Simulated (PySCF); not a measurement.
Method: PySCF, delta-SCF UKS SCAN, pcX-2 on the ionised atom, pcseg-1 elsewhere, spin-free X2C. Geometries: PBE0-D3(BJ)/def2-SVP; isolated species, one conformer each. Values against the vacuum level.

(1) Rank by computed C 1s binding energy, lowest first.
A. C7 in `[CH3:1][n:2]1[cH:3][p:4][c:5]([SiH3:6])[c:7]1[SiH3:8]`
B. C3 in `[CH3:1][O:2][C@@:3]1([F:4])[CH:5]=[CH:6][O:7][CH2:8][CH2:9]1`
C. C4 in `[CH3:1][O:2][C@@H:3]1[CH:4]=[CH:5][O:6][CH2:7][C@H:8]1[F:9]`
D. C5 in `[CH3:1][C@@H:2]1[O:3][CH2:4][CH2:5][C:6](=[O:7])[C@H:8]1[F:9]`
E. C4 in `[CH:1]#[C:2][C:3](=[CH2:4])[O:5][CH2:6][CH3:7]`

(2) Order these sites by rising O 1s binding energy.
A. O2 in `[CH3:1][O:2][C@@H:3]1[CH:4]=[CH:5][O:6][CH2:7][C@H:8]1[F:9]`
B. O7 in `[CH3:1][O:2][C@@:3]1([F:4])[CH:5]=[CH:6][O:7][CH2:8][CH2:9]1`
C. O7 in `[CH3:1][C@@H:2]1[O:3][CH2:4][CH2:5][C:6](=[O:7])[C@H:8]1[F:9]`

Results:

(1) E (289.75 eV), C (290.14 eV), A (290.47 eV), D (291.30 eV), B (294.20 eV).

The highest is bonded to F, O and 2 C, the lowest to C (double bond) and 2 H; the range is 4.45 eV.

(2) C (537.79 eV), A (538.34 eV), B (539.11 eV).

The highest is bonded to 2 C, the lowest to C (double bond); the range is 1.32 eV.

Time and hardware: 5 timed runs behind this (inputs of 15 to 18 atoms) took 77 s to 7 min of wall time each (median 3.3 min), on one thread of various Arm Neoverse and Intel Xeon processors (where recorded). Some hosts were shared, so the times are rough.
